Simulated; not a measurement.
`N#[C][Sn]([C]#N)([C]#N)[C]#N` + `O=CO` → `N#COC=O` + `N#[C][SnH]([C]#N)[C]#N`  (substitution at a C–Sn bond)

Isolated molecules relaxed with PBE0-D4/def2-TZVP; ΔE leaves out vibrations. CCSD(T)/CBS is the MP2 limit (def2-TZVPP, def2-QZVPP) plus CCSD(T) − MP2 in def2-TZVPP, frozen cores. This one scheme is used for every species. DFT in def2-TZVPP. Elements past krypton have def2 core potentials. For Sn outer-core shells are correlated without core-valence functions, which leaves a few kJ/mol of doubt a bond. Each species was taken in one conformer, which may not be the lowest.

```tsv
level	ΔE (eV)
LDA (SPW92)	0.77
BLYP-D4	0.97
r2SCANh-D4	1.00
BHLYP-D4	1.08
ωB97X-V	1.06
PBE-QIDH	1.10
RPA@PBE/def2-TZVPP	1.18
MP2/def2-QZVPP	1.26
```

What does CCSD(T)/CBS give? (An estimate is asked.)

The program gave: +1.23 eV. The listed levels differ from it by -0.46, -0.26, -0.23, -0.15, -0.17, -0.13, -0.05, 0.03 eV.

Largest T1 diagnostic among the species: 0.017.

In def2-TZVPP, CCSD(T) changes the Hartree–Fock value by +0.07 eV (the triples alone add +0.00 eV) and MP2 changes it by +0.12 eV. From BLYP to BHLYP (50 % exact exchange), in def2-TZVPP and without D4, ΔE moves by +0.09 eV. At CCSD(T), def2-SVP lies −0.20 eV from the extrapolated value and def2-TZVPP −0.04 eV.

CCSD(T)/CBS has its own doubt, a few kJ/mol and more with outer-core shells, so smaller differences from it don't rank the levels.

Wall-clock times of runs on species here (5 to 9 atoms): BLYP-D4/def2-TZVPP single point (4 runs), 1.2 to 21 s each on 2 to 4 threads, plus one NVIDIA H100 GPU for one of the runs; CCSD(T)/def2-QZVPP single point, 8 min on 2 threads. They ran on various AMD EPYC and Arm Neoverse processors. The hosts and some GPUs were shared, so the times are rough. The program was a development build.
